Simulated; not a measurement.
Problem. Neutral meitnerium, configuration [Rn] 5f14 6d7 7s2 (a chosen configuration; the ground configuration is not known). Method: Dirac Kohn-Sham, PBE, spin-unpolarised, spherical densities, finite nucleus; open shells fill j = l - 1/2 first; Fermi nuclear charge, rms radius 6.02 fm (estimated from 0.836 A^(1/3) + 0.57 fm); computed with a radial shooting solver on a logarithmic mesh with Libxc functionals. Some entries of the table are withheld. Estimate them.

orbital,occ.,eigenvalue (hartree),<r> (bohr),<r^2> (bohr^2)
1s1/2,2,-6533.338,0.01035,0.0001552
2s1/2,2,-1309.595,0.04245,0.002214
2p1/2,2,-1274.546,0.03319,0.001442
2p3/2,4,-932.9266,0.04605,0.002591
3s1/2,2,-347.8848,0.1121,0.01456
3p1/2,2,-330.8138,0.1038,0.01276
3p3/2,4,-248.7536,0.1267,0.01873
3d3/2,4,-221.8988,0.1082,0.01375
3d5/2,6,-207.3906,0.1145,0.01528
4s1/2,2,-97.55036,0.2407,0.06565
4p1/2,2,-89.26675,0.2364,0.06387
4p3/2,4,-66.15584,0.2786,0.08822
4d3/2,4,-53.20909,0.2703,0.08420
4d5/2,6,-49.36735,0.2818,0.09123
4f5/2,6,-32.34629,(1),0.07904
4f7/2,8,-31.22952,(2),0.08216
5s1/2,2,-24.37937,0.4794,0.2573
5p1/2,2,-20.74089,0.4885,0.2684
5p3/2,4,-14.28818,0.5731,0.3687
5d3/2,4,(3),0.6109,0.4232
5d5/2,6,(4),0.6372,0.4602
6s1/2,2,-4.06201,1.003,1.122
6p1/2,2,-2.81824,1.082,1.312
5f5/2,6,-1.89196,(5),0.6916
5f7/2,8,-1.71150,(6),0.7283
6p3/2,4,-1.59244,1.330,1.989
7s1/2,2,-0.29367,2.709,8.348
6d3/2,4,-0.25894,(7),(8)
6d5/2,3,-0.17908,(9),(10)
7p1/2,0,-0.08981,3.679,15.90

Solution. 
(1) 4f5/2 <r> (bohr): 0.2615
(2) 4f7/2 <r> (bohr): 0.2669
(3) 5d3/2 eigenvalue (hartree): -8.97684
(4) 5d5/2 eigenvalue (hartree): -8.04918
(5) 5f5/2 <r> (bohr): 0.7681
(6) 5f7/2 <r> (bohr): 0.7877
(7) 6d3/2 <r> (bohr): 1.899
(8) 6d3/2 <r^2> (bohr^2): 4.259
(9) 6d5/2 <r> (bohr): 2.090
(10) 6d5/2 <r^2> (bohr^2): 5.222

Timing: the calculation behind this took 0.23 s of wall time on one thread of Arm Neoverse V2. The host was shared, so the time is rough.
